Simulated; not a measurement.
U+, 91 electrons, occupied as [Rn] 5f3 7s2 (the NIST ground configuration).

Calculated with a radial shooting solver on a logarithmic mesh with Libxc functionals: scalar-relativistic Kohn-Sham, RPBE, spin-polarised, spherical densities, point nucleus; open shells are filled with parallel spins first (spin-orbit coupling, left out, can overturn this in heavy ions).

Energy parts (hartree):
part                       energy
total                 -27979.6416
kinetic                32953.3009
electron-nucleus      -70847.7744
Hartree                10387.2503
exchange-correlation    -472.4184

Orbitals (lengths in bohr, moments of r in powers of bohr):
| orbital | occ. | eigenvalue (hartree) | <1/r> | <r^4> |
|---|---|---|---|---|
| 1s up | 1 | -4267.389 | 123.1 | 1.950e-07 |
| 1s down | 1 | -4267.390 | 123.1 | 1.950e-07 |
| 2s up | 1 | -798.1099 | 28.98 | 0.00002673 |
| 2s down | 1 | -798.1098 | 28.98 | 0.00002673 |
| 2p up | 3 | -662.5637 | 24.15 | 0.00002441 |
| 2p down | 3 | -662.5636 | 24.15 | 0.00002441 |
| 3s up | 1 | -201.7110 | 10.68 | 0.0009436 |
| 3s down | 1 | -201.7015 | 10.68 | 0.0009435 |
| 3p up | 3 | -164.1055 | 9.319 | 0.001128 |
| 3p down | 3 | -164.0956 | 9.319 | 0.001128 |
| 3d up | 5 | -131.6187 | 8.647 | 0.0008713 |
| 3d down | 5 | -131.6111 | 8.647 | 0.0008712 |
| 4s up | 1 | -51.60597 | 4.657 | 0.01908 |
| 4s down | 1 | -51.59979 | 4.656 | 0.01909 |
| 4p up | 3 | -39.32898 | 4.093 | 0.02658 |
| 4p down | 3 | -39.32398 | 4.092 | 0.02657 |
| 4d up | 5 | -27.01577 | 3.697 | 0.03345 |
| 4d down | 5 | -27.01035 | 3.697 | 0.03344 |
| 4f up | 7 | -13.96585 | 3.353 | 0.03876 |
| 4f down | 7 | -13.95690 | 3.353 | 0.03869 |
| 5s up | 1 | -11.68100 | 2.095 | 0.3471 |
| 5s down | 1 | -11.64976 | 2.098 | 0.3450 |
| 5p up | 3 | -7.90000 | 1.805 | 0.5751 |
| 5p down | 3 | -7.85688 | 1.809 | 0.5707 |
| 5d up | 5 | -3.93017 | 1.494 | 1.194 |
| 5d down | 5 | -3.87348 | 1.499 | 1.185 |
| 5f up | 3 | -0.41619 | 0.9261 | 14.57 |
| 5f down | 0 | -0.35557 | 0.9123 | 17.76 |
| 6s up | 1 | -2.05793 | 0.8981 | 8.219 |
| 6s down | 1 | -1.99336 | 0.8931 | 8.420 |
| 6p up | 3 | -1.14289 | 0.7178 | 19.54 |
| 6p down | 3 | -1.09263 | 0.7092 | 20.56 |
| 7s up | 1 | -0.36524 | 0.3412 | 336.4 |
| 7s down | 1 | -0.35469 | 0.3344 | 360.8 |

The highest occupied level is 7s down at -9.652 eV. The configuration is held as typed, so some empty levels lie below it. The density falls to 0.001 e/bohr^3 at r = 4.98 bohr. Spin moment in Bohr magnetons: 3.

Run time: the calculation behind this took 0.29 s of wall time on one thread (processor not recorded).
